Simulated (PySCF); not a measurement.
## Optical rotation: `C#CC(Cl)=C=CCl`, C5H2Cl2

Molfile (atoms numbered from 1):
```
C5H2Cl2
     RDKit          3D

  9  8  0  0  0  0  0  0  0  0999 V2000
   -2.5727    0.7922   -0.1800 C   0  0  0  0  0  0  0  0  0  0  0  0
   -1.5878    0.1214    0.0432 C   0  0  0  0  0  0  0  0  0  0  0  0
   -0.4394   -0.6722    0.3072 C   0  0  0  0  0  0  0  0  0  0  0  0
   -0.7516   -2.2712    0.9448 Cl  0  0  0  0  0  0  0  0  0  0  0  0
    0.7970   -0.2715    0.0981 C   0  0  0  0  0  0  0  0  0  0  0  0
    2.0202    0.1273   -0.1181 C   0  0  0  0  0  0  0  0  0  0  0  0
    2.9797    0.9459    1.0672 Cl  0  0  0  0  0  0  0  0  0  0  0  0
   -3.4447    1.3891   -0.3760 H   0  0  0  0  0  0  0  0  0  0  0  0
    2.5335   -0.0272   -1.0728 H   0  0  0  0  0  0  0  0  0  0  0  0
  1  2  3  0
  2  3  1  0
  3  4  1  0
  3  5  2  0
  5  6  2  0
  6  7  1  0
  1  8  1  0
  6  9  1  0
M  END
```

Computed, not measured: PySCF 2.14.0, TDDFT CAM-B3LYP/def2-TZVPD circular dichroism and optical rotation, one conformer, gas phase. Geometry: PBE0-D3(BJ)/def2-SVP.

No stereocentre is labelled: unless the shape is locked (an allene, a helicene, a hindered biaryl), the mirror image is equally populated and a measured rotation or CD is zero.

(1) What is the specific rotation at 633, 589.3, 546, 436, 405, 365, 355 nm?

(2) And for the mirror image at 589.3 nm?

(3) What is the molar rotation [Φ] = [α]·M/100 of the geometry above at 589.3 nm?

Answers

(1) [α] in deg dm⁻¹ (g/mL)⁻¹:
| λ (nm) | origin-invariant length gauge | modified velocity gauge | length gauge (centre of mass) | isotropic polarisability (au) |
| --- | --- | --- | --- | --- |
| 633 | +87.4 | +85.5 | +90.2 | 103.6 |
| 589.3 | +104.7 | +102.6 | +108.1 | 104.4 |
| 546 | +128.0 | +125.5 | +132.1 | 105.4 |
| 436 | +247.5 | +243.2 | +254.8 | 110.1 |
| 405 | +317.3 | +312.3 | +326.3 | 112.3 |
| 365 | +471.2 | +465.0 | +483.8 | 116.7 |
| 355 | +530.2 | +523.7 | +544.0 | 118.1 |

(2) -104.7 deg dm⁻¹ (g/mL)⁻¹ (origin-invariant length gauge): the same size and the opposite sign.

(3) With M = 132.97 g/mol, +139.3 deg cm² dmol⁻¹ (origin-invariant length gauge).

The first excitation lies at 4.58 eV (271 nm) with R = +2.0 × 10⁻⁴⁰ esu² cm² (velocity form).

The PySCF run behind this (9 atoms in its input) took 80 s on one thread of AMD EPYC 9R45, with a peak memory of 1.2 GiB. The host was shared, so the time is rough.
